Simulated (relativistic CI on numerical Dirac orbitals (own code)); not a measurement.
One change at a time: Og18+

Base calculation: Dirac-Coulomb-Breit CI, orbitals from a KLI potential per configuration, model QED, unscaled Slater integrals.

Configurations in the expansion (outside the closed core [Xe] 4f14 5d10): 5f¹⁴6s²6p⁶, 5f¹⁴6s²6p⁵6d, 5f¹⁴6s²6p⁵6f, 5f¹⁴6s6p⁶6d, 5f¹³6s²6p⁶5g, 5f¹⁴6s²6p⁵7s, 5f¹³6s²6p⁶6d, 5f¹⁴6s²6p⁵6g, 5f¹⁴6s²6p⁵5g, 5f¹⁴6s6p⁶6f, 5f¹⁴6s²6p⁵7p, 5f¹³6s²6p⁶7s, 5f¹⁴6s6p⁶6g, 5f¹⁴6s²6p⁵7d, 5f¹³6s²6p⁶7p, 5f¹³6s²6p⁶6f, 5f¹⁴6s²6p⁵8s, 5f¹⁴6s6p⁶7s, 5f¹⁴6p⁶6d², 5f¹⁴6p⁵6d³, 5f¹⁴6p⁵6d²6f, 5f¹³6p⁶5g6d², 5f¹⁴6p⁵6d²7s, 5f¹³6p⁶6d³. Double excitations out of closed p, d and f shells are left out; levels of such configurations are missing from the list, as are those of other unlisted configurations, and high levels can miss mixing partners. These lack a partner that the ground configuration has and come out too high: 5f¹⁴6s²6p⁵6g, 5f¹⁴6s²6p⁵5g, 5f¹⁴6s²6p⁵7p, 5f¹³6s²6p⁶7s, 5f¹⁴6s²6p⁵7d.

Variants: (1) Breit term removed. Shifts of the energy above 5f¹⁴6s²6p⁶ ¹S0, in cm⁻¹, for the lowest level and the first level of each name with at least 55 % of one term (blank where a level changes its place among those of its configuration and J or its character, or is not in the variant):

```tsv
Level	Base	Δ(1)
5f¹⁴6s²6p⁶ ¹S0	0	0
5f¹⁴6s²6p⁵6d ³P°0	525019	+797
5f¹⁴6s²6p⁵6d ³P°1	542691	+919
5f¹⁴6s²6p⁵6d ³F°3	553169	+908
5f¹⁴6s²6p⁵6d ³F°4	621950	+2176
5f¹⁴6s²6p⁵6d ³D°3	649665	+2169
5f¹⁴6s²6p⁵6d ¹P°1	697115	+2173
5f¹⁴6s²6p⁵7s ³P°2	925450	+628
5f¹⁴6s²6p⁵7s ¹P°1	938910	+719
5f¹⁴6s²6p⁵5g ³F°2	1143954	+6423
5f¹³6s²6p⁶6d ³P°2	1153200	-5161
5f¹⁴6s²6p⁵5g ³F°3	1155955	+3894
5f¹⁴6s²6p⁵5g ³H°6	1158655	+5923
5f¹⁴6s²6p⁵5g ¹G°4	1174691	+6527
5f¹⁴6s²6p⁵5g ¹F°3	1181009	+5363
5f¹⁴6s²6p⁵5g ³G°5	1182572	+5962
5f¹³6s²6p⁶6d ³P°1	1236894	-2433
5f¹³6s²6p⁶6d ³H°4	1240774	-1977
5f¹³6s²6p⁶6d ³H°6	1244359	-2587
5f¹³6s²6p⁶6d ¹D°2	1247469	-2224
5f¹³6s²6p⁶6d ³F°4	1258052	-2799
5f¹³6s²6p⁶6d ³G°5	1260538	-2811
```

At this charge energies of transitions that change n are usually good to better than 1 %, and those within a shell (Δn = 0) to a few per cent.

Ionisation energy from the two ground configurations alone: base 483.51 eV; Breit term removed 483.256 eV.

LS names give the leading component of a level, which can be under half, so a name can repeat, a term be missing and a line seem to break the LS rules.

Time and hardware: of two timed runs behind this, the shorter needed 3.6 s of wall time and the longer 4.3 s, on one thread of Arm Neoverse V1. The hosts were shared with other jobs, which can slow a run.
